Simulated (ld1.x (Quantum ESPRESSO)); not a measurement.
## actinium: TM pseudisation with PBE, scalar-relativistic reference atom.

Input for ld1.x (Quantum ESPRESSO) 7.5:

```
&input
   title='Ac', zed=89., rel=1, dft='PBE', iswitch=3,
   config='[Rn] 5f0 6d1 7s1 7p0',
   nld=4, rlderiv=4.45, eminld=-5.0, emaxld=5.0, deld=0.02
 /
 &inputp
   pseudotype=2, tm=.true., lloc=-1, rcloc=3.45,
   nlcc=.false.,
   file_pseudopw='Ac.UPF', file_wfcaegen='ae.wfc', file_wfcncgen='nc.wfc', file_beta='beta', file_chi='chi'
 /
4
6S  1  0   2.00   0.00  2.40  2.40  0.0
6P  2  1   6.00   0.00  2.45  2.45  0.0
6D  3  2   1.00   0.00  4.10  4.10  0.0
5F  4  3   0.00   0.00  1.75  1.75  0.0
 &test
   configts(1)='5f0 6s2 6p6 6d1 7s1 7p0'
 /
```

Command:

```bash
ld1.x < Ac.in > Ac.out
```

Resulting log (shortened: banner, matrices, multipoles, cross overlaps and the repeated all-electron block are left out):

```
Program LD1 v.7.5
     --------------------------- All-electron run ----------------------------

     Ac
     scalar relativistic calculation

     atomic number is 89.00
     dft =PBE   lsd =0 sic =0 latt =0  beta=0.20 tr2=1.0E-14
     Exchange-correlation= PBE
                           (   1   4   3   4   0   0   0)
     mesh =1289 r(mesh) = 100.62127 a.u. xmin = -7.00 dx = 0.01250
     1 Ry =  13.60569312 eV, c = 137.03599908

     n l     nl                  e(Ry)          e(Ha)          e(eV)
     1 0     1S 1( 2.00)     -7873.9469     -3936.9734   -107130.5050
     2 0     2S 1( 2.00)     -1453.9216      -726.9608    -19781.6110
     2 1     2P 1( 6.00)     -1220.3546      -610.1773    -16603.7697
     3 0     3S 1( 2.00)      -362.8824      -181.4412     -4937.2672
     3 1     3P 1( 6.00)      -297.5054      -148.7527     -4047.7677
     4 0     4S 1( 2.00)       -90.4910       -45.2455     -1231.1922
     4 1     4P 1( 6.00)       -69.1188       -34.5594      -940.4088
     3 2     3D 1(10.00)      -238.0506      -119.0253     -3238.8430
     5 0     5S 1( 2.00)       -19.7421        -9.8711      -268.6052
     5 1     5P 1( 6.00)       -13.2996        -6.6498      -180.9506
     4 2     4D 1(10.00)       -46.6771       -23.3385      -635.0741
     6 0     6S 1( 2.00)        -3.4081        -1.7041       -46.3699
     5 2     5D 1(10.00)        -6.3162        -3.1581       -85.9369
     4 3     4F 1(14.00)       -22.5339       -11.2670      -306.5896
     6 1     6P 1( 6.00)        -1.9017        -0.9508       -25.8735
     5 3     5F 1( 0.00)        -0.4113        -0.2056        -5.5956
     6 2     6D 1( 1.00)        -0.5474        -0.2737        -7.4472
     7 0     7S 1( 1.00)        -0.6374        -0.3187        -8.6719
     7 1     7P 1( 0.00)        -0.3779        -0.1889        -5.1411

     final scf error:  2.8E-15 reached in  31 iterations

     Etot =  -51407.302174 Ry,  -25703.651087 Ha, -699431.977666 eV

     Ekin =   59734.904844 Ry,   29867.452422 Ha,  812734.784038 eV
     Encl = -129486.194831 Ry,  -64743.097415 Ha,-1761749.430532 eV
     Eh   =   19233.290996 Ry,    9616.645498 Ha,  261682.255032 eV
     Exc  =    -889.303183 Ry,    -444.651592 Ha,  -12099.586204 eV

     normalization and overlap integrals

     s(1S/1S) =  1.000000  <r> =   0.0143  <r2> =    0.0003  r(max) =   0.0086
     s(2S/2S) =  1.000000  <r> =   0.0602  <r2> =    0.0043  r(max) =   0.0510
     s(2P/2P) =  1.000000  <r> =   0.0556  <r2> =    0.0038  r(max) =   0.0428
     s(3S/3S) =  1.000000  <r> =   0.1552  <r2> =    0.0276  r(max) =   0.1439
     s(3P/3P) =  1.000000  <r> =   0.1588  <r2> =    0.0293  r(max) =   0.1457
     s(4S/4S) =  1.000000  <r> =   0.3376  <r2> =    0.1286  r(max) =   0.3203
     s(4P/4P) =  1.000000  <r> =   0.3625  <r2> =    0.1492  r(max) =   0.3409
     s(3D/3D) =  1.000000  <r> =   0.1442  <r2> =    0.0243  r(max) =   0.1193
     s(5S/5S) =  1.000000  <r> =   0.7139  <r2> =    0.5696  r(max) =   0.6780
     s(5P/5P) =  1.000000  <r> =   0.8046  <r2> =    0.7266  r(max) =   0.7493
     s(4D/4D) =  1.000000  <r> =   0.3773  <r2> =    0.1639  r(max) =   0.3452
     s(6S/6S) =  1.000000  <r> =   1.5989  <r2> =    2.8549  r(max) =   1.4533
     s(5D/5D) =  1.000000  <r> =   0.9606  <r2> =    1.0492  r(max) =   0.8597
     s(4F/4F) =  1.000000  <r> =   0.3787  <r2> =    0.1688  r(max) =   0.3009
     s(6P/6P) =  1.000000  <r> =   1.9681  <r2> =    4.3548  r(max) =   1.7531
     s(5F/5F) =  1.000000  <r> =   1.9274  <r2> =    4.8450  r(max) =   1.2509
     s(6D/6D) =  1.000000  <r> =   3.1907  <r2> =   11.7943  r(max) =   2.5507
     s(7S/7S) =  1.000000  <r> =   4.0105  <r2> =   17.9794  r(max) =   3.5746
     s(7P/7P) =  1.000000  <r> =   5.2970  <r2> =   31.3655  r(max) =   4.7061

     ------------------------ End of All-electron run ------------------------

     --------------------- Generating NC pseudopotential ---------------------

      Generating local potential from pseudized AE potential:
      Matching radius rcloc =   3.4500

      Local pseudo, rcloc= 3.443 Estimated cut-off energy=     1.98 Ry

      Wfc   6S  rcut= 2.426  Using Troullier-Martins method

      Wfc   6P  rcut= 2.426  Using Troullier-Martins method

      Wfc   6D  rcut= 4.102  Using Troullier-Martins method

      Wfc   5F  rcut= 1.753  Using Troullier-Martins method

     ------------------- End of pseudopotential generation -------------------

     Computing logarithmic derivative in   4.44879

       Warning: n=1, l=0 expected 0 nodes, found 1
       Setting wfc to zero for this iteration
       (This warning will only be printed once per wavefunction)

       Warning: n=2, l=1 expected 0 nodes, found 1
       Setting wfc to zero for this iteration
       (This warning will only be printed once per wavefunction)

     Computing logarithmic derivative in   4.44879
     Computing the partial wave expansion
     R is outside the sphere for l=    0 j= 0.00
     R is outside the sphere for l=    1 j= 0.00
     R is outside the sphere for l=    2 j= 0.00
     R is outside the sphere for l=    3 j= 0.00

     ---------------------- Testing the pseudopotential ----------------------

     Ac
     scalar relativistic calculation

     atomic number is 89.00   valence charge is 11.00
     dft =PBE   lsd =0 sic =0 latt =0  beta=0.20 tr2=1.0E-14
     mesh =1289 r(mesh) = 100.62127 xmin = -7.00 dx = 0.01250

     n l     nl             e AE (Ry)        e PS (Ry)    De AE-PS (Ry)
     4 3     5F   1( 0.00)       -0.41127       -0.41125       -0.00002
     1 0     6S   1( 2.00)       -3.40813       -3.40813       -0.00000
     2 1     6P   1( 6.00)       -1.90167       -1.90167        0.00000
     3 2     6D   1( 1.00)       -0.54736       -0.54736        0.00000
     2 0     7S   1( 1.00)       -0.63738       -0.75880        0.12142  !
     3 1     7P   1( 0.00)       -0.37786       -0.37912        0.00126

     eps = 7.1E-15  iter = 17

     Etot =  -51407.302174 Ry,  -25703.651087 Ha, -699431.977666 eV
     Etotps =   -60.122030 Ry,     -30.061015 Ha,    -818.001888 eV

     Ekin =      12.991176 Ry,       6.495588 Ha,     176.753959 eV
     Encl =    -102.722441 Ry,     -51.361220 Ha,   -1397.610003 eV
     Ehrt =      42.804473 Ry,      21.402236 Ha,     582.384520 eV
     Ecxc =      -7.456666 Ry,      -3.728333 Ha,    -101.453110 eV
     Epseu=      -5.738572 Ry,      -2.869286 Ha,     -78.077254 eV

     ---------------------- End of pseudopotential test ----------------------
```

Generation and configuration tests took about 4 s on one core of a shared server CPU.

Transferability test of the new file with ld1.x, input:

```
&input
   title='Ac', zed=89., rel=1, dft='PBE', iswitch=2,
   config='[Rn] 5f0 6d1 7s1 7p0'
 /
 &test
   file_pseudo='Ac.UPF', nconf=8,
   configts(1)='5f0 6s2 6p6 6d1 7s1 7p0',
   configts(2)='5f0 6s2 6p6 6d1 7s2 7p0',
   configts(3)='5f0 6s2 6p6 6d1 7s0 7p0',
   configts(4)='5f0 6s2 6p6 6d0 7s0 7p0',
   configts(5)='5f1 6s2 6p6 6d1 7s0 7p0',
   configts(6)='5f0 6s2 6p6 6d0 7s2 7p1',
   configts(7)='5f0 6s2 6p6 6d2 7s0 7p0',
   configts(8)='5f0 6s2 6p5 6d1 7s2 7p0'
 /
```

```bash
ld1.x < Ac.test.in > Ac.test.out
```

Pseudopotential blocks of its output, shortened (energy terms left out; the distinct warnings before each block abridged to one line each):

```
     Warning: n=1, l=0 expected 0 nodes, found 1
     Warning: n=2, l=1 expected 0 nodes, found 1
     ---------------------- Testing the pseudopotential ----------------------

     n l     nl             e AE (Ry)        e PS (Ry)    De AE-PS (Ry)
     4 3     5F   1( 0.00)       -0.41127       -0.41125       -0.00002
     1 0     6S   1( 2.00)       -3.40813       -3.40813       -0.00000
     2 1     6P   1( 6.00)       -1.90167       -1.90167        0.00000
     3 2     6D   1( 1.00)       -0.54736       -0.54736        0.00000
     2 0     7S   1( 1.00)       -0.63738       -0.75880        0.12142  !
     3 1     7P   1( 0.00)       -0.37786       -0.37912        0.00126

     eps = 7.0E-15  iter = 17

     Etot =  -51407.302175 Ry,  -25703.651087 Ha, -699431.977668 eV
     Etotps =   -60.122030 Ry,     -30.061015 Ha,    -818.001888 eV

     ---------------------- End of pseudopotential test ----------------------

          ---------------------- Testing the pseudopotential ----------------------

     n l     nl             e AE (Ry)        e PS (Ry)    De AE-PS (Ry)
     4 3     5F   1( 0.00)        0.00119        0.00036        0.00083
     1 0     6S   1( 2.00)       -2.98315       -2.91897       -0.06418  !
     2 1     6P   1( 6.00)       -1.47887       -1.42752       -0.05136  !
     3 2     6D   1( 1.00)       -0.16552       -0.13946       -0.02607  !
     2 0     7S   1( 2.00)       -0.28994       -0.35238        0.06244  !
     3 1     7P   1( 0.00)       -0.08705       -0.07784       -0.00921  !

     eps = 2.1E-15  iter = 19

     Etot =  -51407.762214 Ry,  -25703.881107 Ha, -699438.236826 eV
     Etotps =   -60.670818 Ry,     -30.335409 Ha,    -825.468532 eV
     dEtot_ae =      -0.460040 Ry
     dEtot_ps =      -0.548788 Ry,   Delta E=       0.088749 Ry

     ---------------------- End of pseudopotential test ----------------------

          Warning: n=4, l=3 expected 0 nodes, found 1
     ---------------------- Testing the pseudopotential ----------------------

     n l     nl             e AE (Ry)        e PS (Ry)    De AE-PS (Ry)
     4 3     5F   1( 0.00)       -0.89156       -0.99773        0.10617  !
     1 0     6S   1( 2.00)       -3.90100       -4.01449        0.11349  !
     2 1     6P   1( 6.00)       -2.38775       -2.47785        0.09011  !
     3 2     6D   1( 1.00)       -0.98186       -1.03609        0.05423  !
     2 0     7S   1( 0.00)       -1.02311       -1.24748        0.22437  !
     3 1     7P   1( 0.00)       -0.70823       -0.74437        0.03614  !

     eps = 9.8E-15  iter =  9

     Etot =  -51406.475331 Ry,  -25703.237666 Ha, -699420.727891 eV
     Etotps =   -59.125392 Ry,     -29.562696 Ha,    -804.441942 eV
     dEtot_ae =       0.826843 Ry
     dEtot_ps =       0.996638 Ry,   Delta E=      -0.169794 Ry

     ---------------------- End of pseudopotential test ----------------------

          Warning: n=3, l=2 expected 0 nodes, found 1
     ---------------------- Testing the pseudopotential ----------------------

     n l     nl             e AE (Ry)        e PS (Ry)    De AE-PS (Ry)
     4 3     5F   1( 0.00)       -1.53937       -1.65624        0.11688  !
     1 0     6S   1( 2.00)       -4.56986       -4.69159        0.12173  !
     2 1     6P   1( 6.00)       -3.03126       -3.13136        0.10010  !
     3 2     6D   1( 0.00)       -1.53791       -1.60335        0.06544  !
     2 0     7S   1( 0.00)       -1.49917       -1.80728        0.30811  !
     3 1     7P   1( 0.00)       -1.10854       -1.15751        0.04897  !

     eps = 1.0E-15  iter =  9

     Etot =  -51405.219910 Ry,  -25702.609955 Ha, -699403.647020 eV
     Etotps =   -57.810074 Ry,     -28.905037 Ha,    -786.546129 eV
     dEtot_ae =       2.082264 Ry
     dEtot_ps =       2.311956 Ry,   Delta E=      -0.229691 Ry

     ---------------------- End of pseudopotential test ----------------------

          ---------------------- Testing the pseudopotential ----------------------

     n l     nl             e AE (Ry)        e PS (Ry)    De AE-PS (Ry)
     4 3     5F   1( 1.00)       -0.22405       -0.28566        0.06162  !
     1 0     6S   1( 2.00)       -3.18576       -3.25379        0.06804  !
     2 1     6P   1( 6.00)       -1.72144       -1.77591        0.05447  !
     3 2     6D   1( 1.00)       -0.45173       -0.48020        0.02848  !
     2 0     7S   1( 0.00)       -0.57079       -0.68129        0.11050  !
     3 1     7P   1( 0.00)       -0.33944       -0.35568        0.01623  !

     eps = 3.0E-15  iter = 16

     Etot =  -51407.010541 Ry,  -25703.505270 Ha, -699428.009790 eV
     Etotps =   -59.748477 Ry,     -29.874239 Ha,    -812.919443 eV
     dEtot_ae =       0.291634 Ry
     dEtot_ps =       0.373553 Ry,   Delta E=      -0.081919 Ry

     ---------------------- End of pseudopotential test ----------------------

          ---------------------- Testing the pseudopotential ----------------------

     n l     nl             e AE (Ry)        e PS (Ry)    De AE-PS (Ry)
     4 3     5F   1( 0.00)       -0.15148       -0.08302       -0.06846  !
     1 0     6S   1( 2.00)       -3.15573       -3.07449       -0.08123  !
     2 1     6P   1( 6.00)       -1.63919       -1.57909       -0.06009  !
     3 2     6D   1( 0.00)       -0.27350       -0.24602       -0.02749  !
     2 0     7S   1( 2.00)       -0.37223       -0.45009        0.07786  !
     3 1     7P   1( 1.00)       -0.14244       -0.13616       -0.00628  !

     eps = 2.6E-15  iter = 17

     Etot =  -51407.657733 Ry,  -25703.828866 Ha, -699436.815285 eV
     Etotps =   -60.585704 Ry,     -30.292852 Ha,    -824.310500 eV
     dEtot_ae =      -0.355558 Ry
     dEtot_ps =      -0.463674 Ry,   Delta E=       0.108116 Ry

     ---------------------- End of pseudopotential test ----------------------

          ---------------------- Testing the pseudopotential ----------------------

     n l     nl             e AE (Ry)        e PS (Ry)    De AE-PS (Ry)
     4 3     5F   1( 0.00)       -0.33321       -0.42336        0.09015  !
     1 0     6S   1( 2.00)       -3.31966       -3.42108        0.10142  !
     2 1     6P   1( 6.00)       -1.82245       -1.89962        0.07717  !
     3 2     6D   1( 2.00)       -0.49423       -0.53546        0.04123  !
     2 0     7S   1( 0.00)       -0.59608       -0.75727        0.16120  !
     3 1     7P   1( 0.00)       -0.35020       -0.37456        0.02436  !

     eps = 4.1E-15  iter = 14

     Etot =  -51407.206475 Ry,  -25703.603238 Ha, -699430.675610 eV
     Etotps =   -59.904469 Ry,     -29.952235 Ha,    -815.041823 eV
     dEtot_ae =       0.095699 Ry
     dEtot_ps =       0.217561 Ry,   Delta E=      -0.121861 Ry

     ---------------------- End of pseudopotential test ----------------------

          ---------------------- Testing the pseudopotential ----------------------

     n l     nl             e AE (Ry)        e PS (Ry)    De AE-PS (Ry)
     4 3     5F   1( 0.00)       -0.64592       -0.53573       -0.11019  !
     1 0     6S   1( 2.00)       -3.66385       -3.54635       -0.11750  !
     2 1     6P   1( 5.00)       -2.11617       -2.02962       -0.08655  !
     3 2     6D   1( 1.00)       -0.67522       -0.62932       -0.04590  !
     2 0     7S   1( 2.00)       -0.72415       -0.83064        0.10649  !
     3 1     7P   1( 0.00)       -0.42828       -0.40858       -0.01970  !

     eps = 8.7E-15  iter = 18

     Etot =  -51405.975018 Ry,  -25702.987509 Ha, -699413.920786 eV
     Etotps =   -58.950797 Ry,     -29.475399 Ha,    -802.066459 eV
     dEtot_ae =       1.327156 Ry
     dEtot_ps =       1.171232 Ry,   Delta E=       0.155924 Ry

     ---------------------- End of pseudopotential test ----------------------
```
